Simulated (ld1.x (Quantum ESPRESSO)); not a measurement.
## potassium (K): PAW pseudisation with PBEsol, scalar-relativistic reference atom.

potassium, PAW, made with ld1.x (Quantum ESPRESSO) 7.5 (PBEsol, scalar-relativistic). Core [Ne] 3s2, reference 3p6 3d1 4s0 4p0. Waves: 4s (bound, empty): rcut 3.25, rcutus 4.05 bohr; 4s channel at 0.7 Ry: rcut 3.25, rcutus 4.05 bohr; 3p (bound): rcut 2.00, rcutus 2.20 bohr; 4p (bound, empty): rcut 2.00, rcutus 2.20 bohr; 3d (bound): rcut 3.50, rcutus 4.55 bohr; 3d channel at 3.71 Ry: rcut 3.50, rcutus 4.55 bohr. Local part: all-electron potential smoothed inside 2.00 bohr (lloc = -1). Core correction: Bessel-smoothed model core, default radius (core density twice the valence density). Augmentation charge: BG, radius 1.85 bohr.

Results:

```
Cutoffs needed                            : 15 Ry and 25 Ry (the cutoffs (Ry, on a coarse ladder) from which the occupation-weighted sum of valence levels, in a spherical-Bessel basis at the reference potential, stays within 10 and 1 mRy of its value at 400 Ry)
Ghost test                                : ghost state, extra bound levels that the all-electron valence spectrum of the same l lacks: s at -25.6 eV; a true bound ghost makes a file unfit for plane-wave use (spherical-Bessel basis up to 400 Ry, 20 bohr box)
Configuration tests                       : test run stopped at test 6 of 6 (negative rho), 3 before it not solved; not counted: 3p6 3d0 4s1 4p0 (solver errors, printed error -1.9 eV); 3p6 3d0 4s0.5 4p0 (solver errors, printed error -492 meV); 3p6 3d0.5 4s0.5 4p0 (solver errors, printed error -342 meV)
Lowest eigenvalue of the overlap operator : 0.00 (s channel)
```

Generation and tests took about 3.4 s on one core of a shared server CPU.
